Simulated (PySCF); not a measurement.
Order these species by their calculated properties.

All species are isolated and taken at one optimised geometry, non-relativistic unless stated; the electronic structure was computed with PySCF and density fitting.

The conformers computed, where there is a choice (atom-mapped SMILES and torsion angles):
- `[CH2:1]=[CH:2][C:3](=[CH2:4])[O:5][CH2:6][CH3:7]`: C1–C2–C3–C4 180°, C2–C3–O5–C6 180°, C3–O5–C6–C7 180°
- `[CH3:1][CH2:2][c:3]1[n:4][s:5][n:6][c:7]1[CH2:8][OH:9]`: C1–C2–C3–N4 95°, N6–C7–C8–O9 -19°, H–O9–C8–C7 29°
- `[CH2:1]=[CH:2][CH2:3][CH2:4][C:5]([CH3:6])=[O:7]`: C1–C2–C3–C4 -118°, C2–C3–C4–C5 -179°, C3–C4–C5–C6 -177°
- `[F:1]/[CH:2]=[C:3](\[F:4])[CH2:5][O:6][C:7]([F:8])([F:9])[F:10]`: C2–C3–C5–O6 -16°, C3–C5–O6–C7 -86°, C5–O6–C7–F8 -61°
- `[CH2:1]=[CH:2][CH2:3][C:4](=[CH2:5])[CH2:6][OH:7]`: C1–C2–C3–C4 -111°, C2–C3–C4–C5 -102°, C3–C4–C6–O7 65°, H–O7–C6–C4 59°
- `[CH3:1]/[CH:2]=[C:3](\[F:4])[C:5](=[O:6])[O:7][CH2:8][C:9]#[N:10]`: C2–C3–C5–O6 2°, C3–C5–O7–C8 179°, C5–O7–C8–C9 -86°
- `[F:1][CH:2]([F:3])[O:4]/[CH:5]=[CH:6]\[C:7]([F:8])([F:9])[F:10]`: F1–C2–O4–C5 100°, C2–O4–C5–C6 -175°, C5–C6–C7–F8 -57°
- `[CH3:1][CH2:2][O:3][CH2:4][c:5]1[n:6][cH:7][s:8][n:9]1`: C1–C2–O3–C4 177°, C2–O3–C4–C5 -75°, O3–C4–C5–N6 -108°

The conformers of `N[SiH]1CC=CC1` and `N#C[C@@H]1CC[C@H]2O[C@H]2C1` aren't listed.

Task: Rank by smallest rotational constant, lowest first (GFN2-xTB).
A. `C/C=C(\F)C(=O)OCC#N`
B. `C(C(C)=O)CC=C`
C. `C=CCC(=C)CO`
D. `C(OC(F)(F)F)/C(F)=C/F`
E. `C=CC(=C)OCC`
F. `CCc1nsnc1CO`

Result: A (0.612 GHz), D (0.673 GHz), F (0.791 GHz), B (1.054 GHz), E (1.270 GHz), C (1.428 GHz).

Task: Rank by dipole moment, lowest first (PBE0/def2-SVPD at GFN2-xTB geometries).
A. `C=CCCC(C)=O`
B. `C=CCC(=C)CO`
C. `CCc1nsnc1CO`
D. `N#C[C@@H]1OC[C@]12CO[C@@H]2F`
E. `C=CC(=C)OCC`
F. `C(F)(OC/C(=C/F)F)(F)F`
G. `C/C=C(\F)C(=O)OCC#N`

Result: E (1.04 D), B (1.49 D), F (1.85 D), C (2.01 D), A (2.81 D), D (3.82 D), G (3.98 D).

Task: Rank by static isotropic polarisability, highest first (PBE0/def2-SVPD at GFN2-xTB geometries).
A. `N[SiH]1CC=CC1`
B. `O(CC#N)C(=O)/C(F)=C/C`
C. `C(#N)[C@@H]1CC[C@@H]2[C@@H](O2)C1`
D. `CCc1nsnc1CO`
E. `F/C=C(\F)COC(F)(F)F`
F. `FC(F)(F)/C=C\OC(F)F`

Result: D (93.6 au), B (85.4 au), C (80.4 au), A (77.3 au), F (59.3 au), E (56.4 au).

Task: Rank by electronic spatial extent ⟨r²⟩ about the centre of nuclear charge, lowest first (PBE0/def2-SVPD at GFN2-xTB geometries).
A. `C1O[C@@H]([C@]21CO[C@H]2C#N)F`
B. `C(CC(CO)=C)=C`
C. `CCOCc1ncsn1`
D. `CCc1nsnc1CO`

Result: B (894 bohr²), A (1263 bohr²), D (1450 bohr²), C (1657 bohr²).

Task: Give the two extremes of that set in Å².

Result: `C=CCC(=C)CO`: 250 Å²; `CCOCc1ncsn1`: 464 Å².

Task: Rank by HOMO–LUMO gap, highest first (PBE0/def2-SVPD at GFN2-xTB geometries).
A. `FC(F)O/C=C\C(F)(F)F`
B. `O1[C@@H]2[C@H]1CC[C@@H](C#N)C2`
C. `C(O)c1c(CC)nsn1`
D. `C=CCC(=C)CO`
E. `C=CCCC(C)=O`
F. `F/C=C(\F)COC(F)(F)F`

Result: B (8.46 eV), F (7.66 eV), A (7.33 eV), D (7.12 eV), E (6.73 eV), C (6.00 eV).

Task: Rank by HOMO energy, highest first (PBE0/def2-SVPD at GFN2-xTB geometries).
A. `N#C[C@@H]1CC[C@H]2O[C@H]2C1`
B. `O(C(/C(F)=C/C)=O)CC#N`
C. `CCC1=NSN=C1CO`
D. `C=CCC(CO)=C`

Result: D (-7.46 eV), C (-7.57 eV), B (-8.02 eV), A (-8.14 eV).

Timing: 11 timed runs behind this (TDDFT PBE0/def2-SVPD; inputs of 13 to 18 atoms) took 22 s to 1.9 min of wall time each (median 58 s), on one thread of various Arm Neoverse and Intel Xeon processors. The hosts were shared with other jobs, which can slow a run.
